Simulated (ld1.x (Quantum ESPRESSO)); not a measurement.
**actinium: TM pseudisation with PBE, scalar-relativistic reference atom.**

* Element: Ac (Z = 89)
* Generator: ld1.x (Quantum ESPRESSO) 7.5
* Type: norm-conserving Troullier–Martins (Kleinman–Bylander form)
* Functional: PBE
* Relativity: scalar-relativistic
* Frozen core: [Xe] 4f14 5d10
* Valence charge: 11
* Reference configuration: 6s2 6p6 6d1.5 7s1.5 7p0
* Partial waves: 6s (bound): rc 2.10 bohr; 6p (bound): rc 2.95 bohr; 5f channel at -0.1 Ry: rc 3.30 bohr; 6d (bound): rc 3.55 bohr
* Local potential: the d channel
* Core correction: a·sin(br)/r model core inside 1.55 bohr

Occupied shells without a wave of their own: 7s. They enter only through the test configuration that unscreens the potential, and ld1.x also counts them in the model core charge.

Results:

```
Cutoffs needed           : 35 Ry and 55 Ry (the cutoffs (Ry, on a coarse ladder) from which the occupation-weighted sum of valence levels, in a spherical-Bessel basis at the reference potential, stays within 10 and 1 mRy of its value at 400 Ry)
Ghost test               : no extra level below or beside the all-electron valence levels (s, p, f, d tested) (spherical-Bessel basis up to 400 Ry, 20 bohr box)
Largest excitation error : -2804 meV (all-electron minus pseudo) for 6s2 6p6 6d1 7s0 7p0, out of 7 test configurations
```

The potential misses its own reference levels by up to 0.9 eV. ld1.x takes every shell without a wave as core, so the model core holds the 7s electrons as well and exchange and correlation see them twice. This cancels in the reference configuration, but the file is broken for other ones, and its errors say nothing about a proper core correction.

Generation and tests took about 3.5 s on one core of a shared server CPU.
